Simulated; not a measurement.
The numbers below are computed, except where a source is named.
How relativity changes the ionisation of the rutherfordium ion Rf2+ ([Rn] 5f14 7s2) to Rf3+ ([Rn] 5f14 7s1). Spin-unpolarised spherical Kohn-Sham, BLYP, point nucleus unless stated (finite: rms radius 5.9532 fm), a radial shooting solver on a logarithmic mesh with Libxc functionals. A level marked "c x" has the speed of light scaled by that factor.

| level | E(Rf2+) (hartree) | E(Rf3+) (hartree) | IE (eV) | HOMO | <r> HOMO (bohr) |
|---|---|---|---|---|---|
| non-rel. | -34341.7701 | -34341.0176 | 20.476 | 7s | 3.310 |
| scalar-rel. | -38525.6067 | -38524.7160 | 24.238 | 7s | 2.824 |
| scalar-rel., finite nucleus | -38461.6470 | -38460.7585 | 24.175 | 7s | 2.831 |
| Dirac | -38779.8478 | -38778.9585 | 24.201 | 7s1/2 | 2.831 |
| Dirac, finite nucleus | -38713.8214 | -38712.9343 | 24.139 | 7s1/2 | 2.838 |
| Dirac, c x 5 | -34468.0444 | -34467.2884 | 20.571 | 7s1/2 | 3.296 |
| Dirac, c x 100 | -34342.0825 | -34341.3300 | 20.477 | 7s1/2 | 3.310 |

NIST Atomic Spectra Database: 23.84 eV (theoretical). The relativistic part of the total energy of Rf2+ is -4372 hartree (Dirac, finite nucleus), 13 % of the non-relativistic value. Spin polarisation and multiplet splitting of open shells are left out at every level.

Beside tabulated values, note that relativity, absent from the non-relativistic runs, is large for the heavy elements, and spin-unpolarised runs miss the spin-polarisation part of the exchange energy of open shells, and scalar-relativistic runs lack spin-orbit coupling.

Run times: 14 timed runs behind this took 0.24 to 0.45 s of wall time each (median 0.28 s), on one thread (processor not recorded).
